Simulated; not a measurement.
`F[SiH2]C[SiH2]F` + `BNB` → `BN(B)[SiH2]F` + `C[SiH2]F` at 298.15 K and 1 bar (ligand exchange at the Si–C bond).

Calculated with an electronic-structure code (gas phase, PBE0-D4/def2-TZVP geometries, no zero-point term in ΔE). CCSD(T)/CBS is the MP2 limit (def2-TZVPP, def2-QZVPP) plus CCSD(T) − MP2 in def2-TZVPP, frozen cores. One conformer a species, not always the lowest.

```csv
species,CCSD(T)/CBS energy (Eh),H − E (kJ/mol),S (J/(mol·K))
`F[SiH2]C[SiH2]F`,-819.54869,198.9,363.9
`BNB`,-107.34560,171.3,258.1
`BN(B)[SiH2]F`,-496.90429,205.2,344.8
`C[SiH2]F`,-430.00374,162.7,286.2
```

H − E and S are ideal-gas, rigid-rotor, harmonic terms from PBE0-D4/def2-TZVP, for one conformer and one mirror image of each species. 1 Eh = 2625.50 kJ/mol, R = 8.31446 J/(mol·K).

Question: By hand: ΔE, ΔH, ΔS and ΔG.

Answer: ΔE = (-496.90429) + (-430.00374) − (-819.54869) − (-107.34560) = -0.01374 Eh = -36.1 kJ/mol. Δ(H − E) = 205.2 + 162.7 − 198.9 − 171.3 = -2.3, so ΔH = -38.4 kJ/mol. ΔS = 344.8 + 286.2 − 363.9 − 258.1 = 9.0 J/(mol·K). ΔG = -38.4 − 298.15 × (9.0)/1000 = -41.1 kJ/mol.

Question: By hand: the equilibrium constant, and the temperature at which ΔG would vanish if ΔH and ΔS stayed fixed.

Answer: log₁₀ K = −ΔG/(RT ln 10) = 7.2. ΔH and −TΔS have one sign here, so there is no such temperature.

The number of gas molecules stays the same, so ΔS is small and ΔH decides. A doubt of 5 kJ/mol in ΔE shifts log₁₀ K by 0.9 here. Other conformers and mirror images would add mixing entropy, several J/(mol·K) or more a flexible species. Modes under 60 cm⁻¹, often nearly free rotors, make the harmonic entropy too high. These are equilibria of isolated gas molecules and say nothing of rates. Largest T1 diagnostic: 0.012 (customary marks: 0.02 for closed shells, 0.045 for open ones).

ΔS is within the doubt of such terms, so its sign, and with it that verdict, could turn.

Wall-clock times of runs on species here (8 to 11 atoms): PBE0-D4/def2-TZVPP single point (4 runs), 0.85 to 2.7 s each on 2 to 4 threads; PBE0-D4/def2-TZVP relaxation (4 runs), 5 to 45 s each on 2 to 4 threads; CCSD(T)/def2-TZVPP single point (4 runs), 1.9 s to 2.1 min each on 2 to 4 threads, plus one NVIDIA H100 GPU for one of the runs; PBE0-D4/def2-TZVP vibrational analysis (4 runs), 24 s to 2.1 min each on 2 to 4 threads. They ran on various AMD EPYC and Arm Neoverse processors (where recorded). Some hosts and some GPUs were shared, so the times are rough. The program was a development build.
